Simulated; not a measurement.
Values are calculated unless marked as measured or tabulated.
Effect of the nuclear size on neutral copernicium, [Rn] 5f14 6d10 7s2. Code: a radial shooting solver on a logarithmic mesh with Libxc functionals. Model: Dirac Kohn-Sham, relativistic LDA (MacDonald-Vosko exchange, VWN5 correlation), spin-unpolarised, spherical densities, finite nucleus; Fermi nuclear charge, rms radius 6.07 fm. The rms radius is varied about that value; shifts are against it.

| rms radius (fm) | total energy shift (eV) | density at nucleus (e/bohr^3) | 1s1/2 shift (meV) | 2s1/2 shift (meV) | 6s1/2 shift (meV) | 6p1/2 shift (meV) | 7s1/2 shift (meV) | 6d5/2 shift (meV) | 7p1/2 (empty) shift (meV) |
|---|---|---|---|---|---|---|---|---|---|
| 5.2398 | -681 | 3.917e+07 | -241000 | -51300 | -256 | -32.2 | -25.3 | 10.4 | 1.29 |
| 5.6952 | -309 | 3.626e+07 | -109000 | -23300 | -116 | -14.7 | -11.5 | 4.71 | 0.585 |
| 6.0716 | 0 | 3.418e+07 | 0.000 | 0.000 | 0.000 | 0.000 | 0.000 | 0.000 | 0.000 |
| 6.5391 | 386 | 3.19e+07 | 137000 | 29000 | 145 | 18.4 | 14.3 | -5.89 | -0.727 |
| 7.4316 | 1130 | 2.833e+07 | 400000 | 84800 | 423 | 54.1 | 41.8 | -17.2 | -2.11 |

Slopes of the eigenvalues against <r^2> in GHz/fm^2, as finite differences over the two radii next to the reference (eigenvalue slopes, not the field-shift constants of lines): 1s1/2 5760000, 2s1/2 1220000, 6s1/2 6120, 6p1/2 774, 7s1/2 605, 6d5/2 -248, 7p1/2 (empty) -30.7.

Time and hardware: 5 timed runs behind this took 0.25 s of wall time each, on one thread (processor not recorded).
